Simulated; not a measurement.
Values are calculated unless marked as measured or tabulated.
All-electron atom: Rg4+ in [Rn] 5f14 6d7 (not the ground configuration). Code: a radial shooting solver on a logarithmic mesh with Libxc functionals. Model: non-relativistic Kohn-Sham, PBE, spin-polarised, spherical densities, point nucleus; open shells are filled with parallel spins first (spin-orbit coupling, left out, can overturn this in heavy ions); relativity is left out, which matters for an element this heavy.

Radial electron density D(r) = 4 pi r^2 rho(r):

r (bohr),D(r) (e/bohr),spin D(r)
0.0004525,2.312,-0.00000723
0.0005268,3.082,-0.00000963
0.0006084,4.037,-0.0000126
0.0007083,5.351,-0.0000167
0.000818,6.965,-0.0000218
0.0009523,9.163,-0.0000286
0.0011,11.83,-0.0000370
0.00128,15.40,-0.0000481
0.001479,19.66,-0.0000614
0.001721,25.24,-0.0000788
0.001988,31.74,-0.0000991
0.002314,40.01,-0.000125
0.002673,49.30,-0.000154
0.003112,60.64,-0.000190
0.003594,72.73,-0.000228
0.004183,86.58,-0.000271
0.004831,100.2,-0.000315
0.005624,114.3,-0.000362
0.006496,126.4,-0.000403
0.007562,136.6,-0.000439
0.008733,142.9,-0.000460
0.01017,145.4,-0.000451
0.01174,144.1,-0.000380
0.01367,140.3,-0.000155
0.01579,137.0,0.000367
0.01838,137.2,0.00161
0.02122,143.8,0.00409
0.02471,158.6,0.00922
0.02853,178.1,0.0181
0.03322,198.6,0.0337
0.03836,211.5,0.0563
0.04466,213.0,0.0886
0.05158,204.2,0.124
0.06005,192.6,0.156
0.06935,189.6,0.167
0.08073,199.3,0.144
0.09324,213.3,0.0876
0.1085,216.6,0.0169
0.1254,200.6,-0.0132
0.1459,173.9,0.0408
0.1685,159.7,0.164
0.1962,165.1,0.279
0.2266,173.0,0.266
0.2638,158.3,0.118
0.3046,120.7,-0.000498
0.3546,81.79,0.0979
0.4096,67.99,0.391
0.4768,73.35,0.621
0.5507,76.34,0.501
0.6411,65.07,0.121
0.7404,47.00,-0.0431
0.8619,31.67,0.374
0.9954,24.07,1.26
1.159,19.90,2.22
1.338,16.05,2.67
1.558,11.22,2.47
1.799,6.865,1.84
2.095,3.460,1.08
2.419,1.536,0.526
2.816,0.5410,0.196
3.252,0.1638,0.0604
3.786,0.03537,0.0129
4.373,0.006067,0.00212
5.09,0.0006418,0.000208

D(r) has 5 maxima, at r = 0.0103, 0.0422, 0.103, 0.227, 0.533 bohr, and minima at 0.0170, 0.0672, 0.174, 0.413 bohr, inside which lie 1.87, 11.40, 31.89, 61.80 electrons.

Time and hardware: the run behind this took 0.27 s of wall time on one thread (processor not recorded).
